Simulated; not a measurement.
A set of 12 reactions (substitution), with CCSD(T)/CBS values in kJ/mol:

| reaction | ΔE |
| --- | --- |
| `FC(Cl)C(F)(F)Br` + HI → `FC(F)(Br)I` + `FCCl` | 36.1 |
| `F[CH](F)[SnH2][SH]` + H–F → `FC(F)F` + `[SH][SnH3]` | -16.1 |
| `B[CH2][SnH2][F]` + HCl → `[F][SnH2][CH2]Cl` + BH₃ | 116.6 |
| `FB(F)C(F)(F)F` + HCl → `FC(F)(F)Cl` + `FBF` | 40.3 |
| `FC(F)(F)C1(F)OC1(F)F` + `C=CCO` → `C=CCOC(F)(F)F` + `FC1OC1(F)F` | -32.1 |
| `CS[SiH](N)F` + `[F][In]([F])[SeH]` → `C[Se][In]([F])[F]` + `N[SiH](F)S` | -7.0 |
| `C=CCl` + `O[Si](Cl)(Cl)Cl` → `C=CO[Si](Cl)(Cl)Cl` + HCl | 12.0 |
| `C#CC#C` + `C=C=N` → `C#CN=C=C` + `C#C` | 69.2 |
| `FC(F)Br` + HCl → `FC(Cl)Br` + H–F | 10.2 |
| `C=C(C)CN` + CH₃OH → `COCN` + `C=CC` | 21.3 |
| `O=C[O][GeH3]` + `C#CO` → `C#COC=O` + `[OH][GeH3]` | 38.5 |
| `N/C=C\[SiH2]I` + H–F → `N/C=C\F` + `[SiH3]I` | 109.7 |

Isolated molecules relaxed with PBE0-D4/def2-TZVP; ΔE leaves out vibrations. CCSD(T)/CBS is the MP2 limit (def2-TZVPP, def2-QZVPP) plus CCSD(T) − MP2 in def2-TZVPP, frozen cores. This one scheme is used for every species. Double bonds are as drawn, so ΔE can hold a change between cis and trans. Functionals use def2-TZVPP. B3LYP here is the variant with VWN-RPA as its local correlation; programs differ in this. Elements past krypton have def2 core potentials. For Br, Ge, I, In, Se, Sn outer-core shells are correlated without core-valence functions, which leaves a few kJ/mol of doubt a bond. Scalar relativity is left out up to krypton. Each species was taken in one conformer, which may not be the lowest.

Problem. Give the mean, mean absolute and largest difference (level minus CCSD(T)/CBS, kJ/mol) for: PBE-D4, r2SCAN-D4, PBE0-D4, B3LYP-D4, ωB97X-V, ωB97M-V, B2PLYP, PBE0, B3LYP, HF/def2-QZVPP, MP2/def2-QZVPP, HF/CBS(def2), MP2/CBS(def2), CCSD/CBS(def2). (An estimate is asked.)

Solution. Computed: 
| level | mean | mean absolute | largest |
| --- | --- | --- | --- |
| PBE-D4 | -1.4 | 4.6 | -11.0 |
| r2SCAN-D4 | -1.1 | 5.9 | -17.8 |
| PBE0-D4 | -0.8 | 3.9 | -13.9 |
| B3LYP-D4 | -3.0 | 5.0 | -10.7 |
| ωB97X-V | -3.4 | 7.8 | -18.5 |
| ωB97M-V | -1.7 | 5.6 | -15.7 |
| B2PLYP | -3.0 | 5.4 | -14.6 |
| PBE0 | -1.8 | 6.0 | -18.7 |
| B3LYP | -4.7 | 8.3 | -27.3 |
| HF/def2-QZVPP | -7.6 | 15.2 | -47.0 |
| MP2/def2-QZVPP | 1.1 | 3.9 | 14.9 |
| HF/CBS(def2) | -7.6 | 15.2 | -46.9 |
| MP2/CBS(def2) | 1.5 | 5.4 | 17.8 |
| CCSD/CBS(def2) | -0.4 | 1.8 | -4.8 |

The largest T1 diagnostic in the set is 0.016, for `C#COC=O` (customary mark 0.02).

CCSD(T)/CBS is a level of theory with its own doubt, and the functionals carry their triple-zeta basis error, so these figures describe this set and don't rank the functionals.

Wall times of runs on species here (2 to 14 atoms): PBE-D4/def2-TZVPP single point (43 runs), 0.2 to 13 s each on 2 to 4 threads, plus one NVIDIA H100 GPU for 3 of the runs; B97M-V/def2-TZVPP single point (35 runs), 0.45 to 17 s each on 2 to 4 threads, plus one NVIDIA H100 GPU for one of the runs; MP2/def2-QZVPP single point (26 runs), 4.4 to 34 s each on 2 to 4 threads, plus one NVIDIA H100 GPU for 4 of the runs; PBE0-D4/def2-TZVP vibrational analysis (34 runs), 1.2 s to 2.7 min each on 2 to 4 threads, plus one NVIDIA H100 GPU for 2 of the runs. They ran on various AMD EPYC, Arm Neoverse and Intel Xeon processors (where recorded). Some hosts and some GPUs were shared, so the times are rough. The program was a development build.
